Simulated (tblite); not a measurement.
Compound: C3H5ClO2S.
Z-matrix (Å and degrees, GFN2-xTB geometry), rows numbered from 1:
```
C 
C   1  1.3218
C   2  1.4761  1  123.61
S   3  1.8166  2  105.50  1  -102.29
O   4  1.4254  3  110.62  2   -45.48
O   4  1.4271  3  110.72  2  -179.44
Cl  4  2.0356  3  101.05  2    67.55
H   1  1.0756  2  121.61  3   177.20
H   1  1.0776  2  121.90  3    -3.35
H   2  1.0803  1  120.98  3  -175.84
H   3  1.0860  2  114.17  1   143.61
H   3  1.0849  2  114.26  1    13.50
```

Computed with GFN2-xTB (tblite): harmonic, unscaled wavenumbers at the GFN2-xTB geometry, gas phase. Against measured fundamentals such values can be off by several per cent, at times by over 20. One conformer, not necessarily the lowest.

Harmonic wavenumbers (cm⁻¹): 43.0, 69.8, 156.0, 207.5, 258.8, 323.3, 332.8, 413.8, 440.0, 500.0, 604.8, 735.7, 821.7, 907.0, 942.3, 1002.2, 1017.9, 1107.1, 1145.5, 1161.5, 1279.7, 1291.5, 1387.5, 1414.2, 1699.5, 3018.0, 3040.0, 3088.3, 3108.5, 3145.4.

A = 2600, B = 1657, C = 1297 MHz; mass 139.970 u (most abundant isotopes); point group C1, symmetry number 1.

Question: Zero-point energy?

Answer: Half the sum of the wavenumbers: 17332 cm⁻¹ = 207.33 kJ/mol.

Question: What is S at 298.15 K and 1 bar for an ideal gas of classical rigid rotors and harmonic oscillators?

Answer: Translation 170.48, rotation 119.01, vibration 92.62: S = 382.1 J/(mol K).

Question: And Cp and H(298.15 K) − H(0)?

Answer: Cp = 125.76 J/(mol K), of which vibrations give 92.51 (their classical limit is 30 R = 249.4); H(298.15 K) − H(0) = 24.27 kJ/mol without the zero-point energy, 14.36 from vibrations.

Question: Which modes carry the vibrational entropy at 298.15 K?

Answer: 43.0 cm⁻¹: 21.40; 69.8 cm⁻¹: 17.40; 156.0 cm⁻¹: 10.87; 207.5 cm⁻¹: 8.64; 258.8 cm⁻¹: 6.99; 323.3 cm⁻¹: 5.41 J/(mol K); the other 24 give 21.91 together.

Question: What must be added to the electronic energy to get the Gibbs energy at 298.15 K and 1 bar?

Answer: ZPE + [H(298.15 K) − H(0)] − T·S = 207.33 + 24.27 − 113.93 = 117.67 kJ/mol.

Question: Blend soft modes into free rotors: weight 1/[1 + (100 cm⁻¹/ν̃)⁴] for the oscillator and the rest for a rotor with moment μB/(μ + B), μ = h/(8π²ν), B = 10⁻⁴⁴ kg m². What vibrational entropy results?

Answer: 83.64 J/(mol K) in place of 92.62, which changes −T·S at 298.15 K by +2.68 kJ/mol.

Question: How do the functions run with temperature in this model?

Answer: 
```csv
T (K),S (J/(mol K)),Cp (J/(mol K)),H − H(0) (kJ/mol),G − H(0) (kJ/mol),ln q(vib)
150,311.6,83.4,8.70,-38.03,2.42
250,361.1,112.6,18.53,-71.75,4.41
400,422.7,150.8,38.39,-130.68,7.30
600,491.1,186.6,72.40,-222.28,10.94
900,573.4,218.5,133.61,-382.46,15.87
```

q(vib) and H(0) count from the zero-point level.

Hindered rotation and anharmonicity are outside this model. Other conformers, if any are populated, would add a mixing term that is left out. The structure is chiral; the term R ln 2 for an equal mix with its mirror image is left out.
